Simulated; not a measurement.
The input (input.yaml):

```yaml
crystal:
  periodic: [false, false, false]
  atoms:
    - { symbol: Sn, position_ang: [0.0, 0.0, 0.0] }
    - { symbol: H, position_ang: [0.0, 0.0, 2.09] }
    - { symbol: O, position_ang: [1.8483, 0.0, -0.6527] }
    - { symbol: H, position_ang: [2.1646, -0.9521, -0.7693] }
    - { symbol: H, position_ang: [-0.8195, 1.4198, -0.5794] }
    - { symbol: Cl, position_ang: [-1.1351, -1.9666, -0.8025] }
    - { symbol: F, position_ang: [-2.0262, -0.3675, 0.6842] }
    - { symbol: H, position_ang: [-1.0664, -0.1934, 1.8933] }
basis:
  gaussian: { orbitals: def2-SVP }
hamiltonian:
  xc: hf
relax:
  f_tol: 0.15
  max_steps: 25
  restrain:
    - { distance: [0, 6], at: 3.07, k: 30.0 }
    - { distance: [7, 1], at: 1.86, k: 30.0 }
    - { distance: [0, 1], at: 1.74, k: 30.0 }
    - { distance: [7, 6], at: 0.92, k: 30.0 }
```

Run as:

```bash
$ dft run input.yaml --threads 1 --pin off --max-ram 2048MiB --backend cpu --events-out ev --progress --plain --runs-dir out
```

Hardware: 1 thread of Intel(R) Xeon(R) Platinum 8375C CPU @ 2.90GHz (Ice Lake), with other jobs on the host.

Roughly how long does this run take, and how much memory?

30 s, with a peak of 0.21 GiB, for 11 ionic steps.
